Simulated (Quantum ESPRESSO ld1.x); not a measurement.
Ionisation ladder of polonium, from Po XLV to Po LXVI. Each ion is in the ground configuration listed by NIST, and IE = E(next ion) - E(this ion). Method: Dirac Kohn-Sham, BLYP, spin-unpolarised, spherical densities, point nucleus; open shells are shared between the two j in proportion to 2j + 1; computed with ld1.x of Quantum ESPRESSO 7.5.

species,configuration,E (hartree),"IE, Delta-SCF (eV)",-e(HOMO) (eV),HOMO,<r> HOMO (bohr),"IE, NIST (eV)",kind,error (eV)
Po XLV,[Kr] 4d4,-20967.78,2261.8,2214.1,4d5/2,0.354,2281,theory,-19.2
Po XLVI,[Kr] 4d3,-20884.67,2327.5,2279.3,4d5/2,0.352,2345,theory,-17.5
Po XLVII,[Kr] 4d2,-20799.13,2393.8,2345.1,4d5/2,0.350,2414,theory,-20.2
Po XLVIII,[Kr] 4d1,-20711.16,2460.6,2411.4,4d5/2,0.347,2480,theory,-19.4
Po XLIX,[Kr],-20620.73,2807.6,2711.7,4p3/2,0.352,2740,theory,+67.6
Po L,[Ar] 3d10 4s2 4p5,-20517.56,2874.8,2777.9,4p3/2,0.350,2803,theory,+71.8
Po LI,[Ar] 3d10 4s2 4p4,-20411.91,2942.1,2844.4,4p3/2,0.349,2873,theory,+69.1
Po LII,[Ar] 3d10 4s2 4p3,-20303.79,3009.8,2911.2,4p3/2,0.347,2938,theory,+71.8
Po LIII,[Ar] 3d10 4s2 4p2,-20193.18,3077.5,2978.1,4p3/2,0.345,3194,theory,-116.5
Po LIV,[Ar] 3d10 4s2 4p1,-20080.09,3145.3,3045.1,4p3/2,0.344,3268,theory,-122.7
Po LV,[Ar] 3d10 4s2,-19964.50,3469.5,3434.8,4s1/2,0.326,3450,theory,+19.5
Po LVI,[Ar] 3d10 4s1,-19837.00,3538.9,3504.1,4s1/2,0.324,3524,semi-emp.,+14.7
Po LVII,[Ar] 3d10,-19706.94,5838.4,5711.8,3d5/2,0.152,5785,theory,+53.4
Po LVIII,[Ar] 3d9,-19492.39,5992.2,5864.0,3d5/2,0.151,5930,theory,+62.2
Po LIX,[Ar] 3d8,-19272.18,6147.5,6017.6,3d5/2,0.150,6084,theory,+63.5
Po LX,[Ar] 3d7,-19046.26,6304.2,6172.8,3d5/2,0.149,6248,theory,+56.2
Po LXI,[Ar] 3d6,-18814.59,6462.4,6329.3,3d5/2,0.148,6405,theory,+57.4
Po LXII,[Ar] 3d5,-18577.10,6621.9,6487.3,3d5/2,0.147,6557,theory,+64.9
Po LXIII,[Ar] 3d4,-18333.75,6782.9,6646.7,3d5/2,0.146,6856,theory,-73.1
Po LXIV,[Ar] 3d3,-18084.48,6945.2,6807.4,3d5/2,0.145,7015,theory,-69.8
Po LXV,[Ar] 3d2,-17829.25,7108.8,6969.4,3d5/2,0.144,7191,theory,-82.2
Po LXVI,[Ar] 3d1,-17568.01,7273.6,7132.7,3d5/2,0.143,7350,theory,-76.4

Reference values: NIST Atomic Spectra Database (exp. = measured, semi-emp. = semi-empirical, theory = theoretical value adopted there). The ionisation energy per charge of the ion left behind rises most, in proportion, at Po LVII ([Ar] 3d10), from 63.195 to 102.43 eV. Spin polarisation and multiplet splitting are left out, so open shells lie too high by an amount that depends on their filling. Sharing an open shell by 2j + 1 raises it above the true ground level by a part of the spin-orbit splitting, which enters the differences from NIST.

Beside tabulated values, note that spin-unpolarised runs miss the spin-polarisation part of the exchange energy of open shells.

Run times: 23 timed runs behind this took 0.78 to 1.5 s of wall time each (median 1.1 s), on one thread (processor not recorded).
